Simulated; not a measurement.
Program: an electronic-structure code.

Input:

```yaml
crystal:
  periodic: [false, false, false]
  atoms:
    - { symbol: B, position_ang: [0.002903, -0.259388, -0.011712] }
    - { symbol: H, position_ang: [-0.071614, -0.668843, 1.108794] }
    - { symbol: C, position_ang: [1.353364, 0.011956, -0.744393] }
    - { symbol: H, position_ang: [1.687971, -0.957812, -1.146939] }
    - { symbol: H, position_ang: [1.270954, 0.690849, -1.599157] }
    - { symbol: H, position_ang: [2.147319, 0.352902, -0.071672] }
    - { symbol: Cl, position_ang: [-1.511549, -0.291602, -0.933594] }
    - { symbol: "N", position_ang: [-0.254281, 2.283887, 1.08444] }
    - { symbol: H, position_ang: [-1.039181, 2.131455, 0.463214] }
    - { symbol: H, position_ang: [0.608294, 2.250411, 0.554607] }
    - { symbol: H, position_ang: [-0.24498, 1.564184, 1.798013] }
basis:
  gaussian: { orbitals: "6-31G*" }
hamiltonian:
  xc: pbe0
  dispersion: d4
neb:
  order_check: false
  images: 5
  f_tol: 0.05
  max_iterations: 8
  spring: { min: 2.0, max: 10.0 }
  final_atoms:
    - { symbol: B, position: [-0.07473579, 0.786876, -0.68521913] }
    - { symbol: H, position: [0.19153702, -0.30126079, 3.02821674] }
    - { symbol: C, position: [1.33638025, 0.15349042, -0.94649148] }
    - { symbol: H, position: [1.32868742, -0.91230868, -0.68829225] }
    - { symbol: H, position: [1.59458876, 0.20870267, -2.01044493] }
    - { symbol: H, position: [2.13697229, 0.63511729, -0.37462049] }
    - { symbol: Cl, position: [-1.49982598, 0.15125572, -1.56609395] }
    - { symbol: "N", position: [-0.30221988, 1.82814562, 0.21237606] }
    - { symbol: H, position: [-1.2132776, 2.22982223, 0.37674683] }
    - { symbol: H, position: [0.44351884, 2.25220558, 0.74300265] }
    - { symbol: H, position: [0.00757468, 0.07595295, 2.41242095] }
  initial_path: idpp
```

Command:

```bash
$ dft run input.yaml --threads 1 --pin off --max-ram 2048MiB --backend cpu --events-out ev --progress --plain --runs-dir out
```

What does the program answer?

The program refused the input.

```
Error: 11 input errors — fix all and re-run
  1. invalid value for `neb.final_atoms`: atom 0 takes position alone, and under basis.gaussian position_ang alone
  2. invalid value for `neb.final_atoms`: atom 1 takes position alone, and under basis.gaussian position_ang alone
  3. invalid value for `neb.final_atoms`: atom 2 takes position alone, and under basis.gaussian position_ang alone
  4. invalid value for `neb.final_atoms`: atom 3 takes position alone, and under basis.gaussian position_ang alone
  5. invalid value for `neb.final_atoms`: atom 4 takes position alone, and under basis.gaussian position_ang alone
  6. invalid value for `neb.final_atoms`: atom 5 takes position alone, and under basis.gaussian position_ang alone
  7. invalid value for `neb.final_atoms`: atom 6 takes position alone, and under basis.gaussian position_ang alone
  8. invalid value for `neb.final_atoms`: atom 7 takes position alone, and under basis.gaussian position_ang alone
  9. invalid value for `neb.final_atoms`: atom 8 takes position alone, and under basis.gaussian position_ang alone
 10. invalid value for `neb.final_atoms`: atom 9 takes position alone, and under basis.gaussian position_ang alone
 11. invalid value for `neb.final_atoms`: atom 10 takes position alone, and under basis.gaussian position_ang alone
```

Timing: the PBE0-D4/6-31G* path search behind this (11 atoms in its input) lasted 0.04 s of wall time on one thread of Arm Neoverse N1. The host was shared, and the program was a development build.
